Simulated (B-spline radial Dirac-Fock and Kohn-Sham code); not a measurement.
**Atomic SCF run for Np**

ΔSCF core binding energies without Breit or QED terms, calculated with a radial atomic solver. Keys: rel is the Hamiltonian (dirac, or spin-free x2c and nr, where L3 and M5 stand for the whole 2p and 3d shells), method is hf or an exchange,correlation pair (spin-unpolarised, also for the hole states), nuc the nuclear model, radius_factor scales its radius, rmax is the box in bohr, h the logarithmic mesh step, order the B-spline order, points the quadrature points per cell, c_factor scales the speed of light, and damp, ndamp, maxit and tol steer the iteration. The run stops when the commutator error falls below 10·tol·max(1, Z/10), or the numerical noise floor, and the energy has settled to about 1e-8 Ha; the virial ratio is −V/T.

Input (task.json):

```json
{"items": [{"Z": 93, "q": 0, "cfg": [[1, 0, 2], [2, 0, 2], [2, 1, 6], [3, 0, 2], [3, 1, 6], [3, 2, 10], [4, 0, 2], [4, 1, 6], [4, 2, 10], [4, 3, 14], [5, 0, 2], [5, 1, 6], [5, 2, 10], [5, 3, 4], [6, 0, 2], [6, 1, 6], [6, 2, 1], [7, 0, 2]], "A": 237, "rrms": 5.7436, "do": "settings", "holes": ["K", "L3", "M5"],
  "settings": [{"rel": "dirac", "method": "hf", "nuc": "fermi", "radius_factor": 1.0, "rmax": 45.0, "h": 0.3, "order": 8, "points": 10, "c_factor": 0.9, "maxit": 60, "damp": 0.5, "ndamp": 3, "tol": 1e-08}]}]}
```

Command: `python xray2_run.py task.json out`

Ground-state iterations:

```
iter   energy (Ha)        error
   1   -29686.28108583  5.37e+00
   2   -29693.57249992  3.38e-01
   3   -29695.84994798  1.28e-01
   4   -29696.15151961  5.19e-02
   5   -29696.19798208  1.84e-02
   6   -29696.20660980  6.64e-03
   7   -29696.20766508  3.00e-03
   8   -29696.20795790  1.25e-03
   9   -29696.20804387  3.20e-04
  10   -29696.20804721  4.96e-05
  11   -29696.20804737  1.19e-05
  12   -29696.20804737  5.75e-07
```

The ground state converged in 12 iterations, with total energy -29696.20805 Ha, virial ratio 1.75348 and highest orbital energy -4.41 eV. ΔSCF binding energies: K (1s) 124955.3 eV, L3 (2p3/2) 17698.3 eV, M5 (3d5/2) 3646.7 eV.
